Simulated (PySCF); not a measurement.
Species: C6H6O2.
Numbering: `[CH:1]#[C:2][C:3](=[O:4])[O:5][CH:6]1[CH2:7][CH2:8]1` (hydrogens: H9 on C1; H10 on C6; H11, H12 on C7; H13, H14 on C8)

Classical normal-mode samples about a GFN2-xTB optimised structure (straight steps along the modes, very soft modes damped), each followed by TDDFT PBE0/def2-SVPD, vertical, gas phase, core orbitals frozen in the response (PySCF 2.14.0, density-fitted response routines).

Bond lengths (Å) and angles (°) of the samples:

| sample | T (K) | GFN2-xTB energy above its optimum (eV) | C1≡C2 | C2–C3 | C3=O4 | C3–O5 | O5–C6 | C6–C7 | C7–C8 | C6–C8 | C1–H9 | C6–H10 | C7–H11 | C7–H12 | C8–H13 | C8–H14 | C1–C2–C3 | C2–C3–O4 | C2–C3–O5 | O4–C3–O5 |
| --- | --- | --- | --- | --- | --- | --- | --- | --- | --- | --- | --- | --- | --- | --- | --- | --- | --- | --- | --- | --- |
| 1 | 600 | 0.97 | 1.220 | 1.454 | 1.221 | 1.322 | 1.423 | 1.421 | 1.449 | 1.517 | 1.101 | 1.158 | 1.033 | 1.083 | 1.087 | 1.088 | 176.8 | 116.9 | 116.2 | 121.9 |
| 2 | 600 | 0.92 | 1.260 | 1.482 | 1.165 | 1.330 | 1.391 | 1.494 | 1.467 | 1.558 | 1.115 | 1.031 | 1.123 | 1.093 | 1.149 | 1.111 | 166.3 | 122.8 | 115.4 | 121.7 |
| 3 | 1000 | 1.47 | 1.203 | 1.448 | 1.232 | 1.397 | 1.471 | 1.492 | 1.489 | 1.486 | 1.062 | 1.101 | 1.137 | 1.149 | 1.061 | 1.148 | 165.7 | 120.4 | 105.7 | 130.4 |

How do the ground-state energy, the excitations and the dipole respond?

```
sample  E0 above the lowest sample (eV)  S1 (eV)  f(S1)  strongest of the 5 singlets computed (eV)  its f  T1, Tamm–Dancoff (eV)  HOMO–LUMO gap (eV)  dipole (D)
     1                             0.26     4.48  0.000                                       5.72  0.111                   3.96                6.38        2.13
     2                             0.00     4.87  0.000                                       5.56  0.171                   4.11                6.46        2.39
     3                             0.66     4.52  0.001                                       5.39  0.122                   4.04                6.28        2.67
```

S1, the lowest singlet of each sample whatever its character, runs from 4.48 to 4.87 eV. So few samples give neither a band width nor a mean shift. For 36 harmonic modes the classical mean potential energy is (3N − 6)kT/2 = 0.47 eV at 300 K; single samples scatter, and straight steps along bends and torsions also stretch bonds, which costs more than the harmonic energy.

Cost: 3 timed runs behind this (TDDFT PBE0/def2-SVPD; inputs of 14 atoms) took 24 to 50 s of wall time each, on one thread of Arm Neoverse V1 (where recorded). Some hosts were shared, so the times are rough.
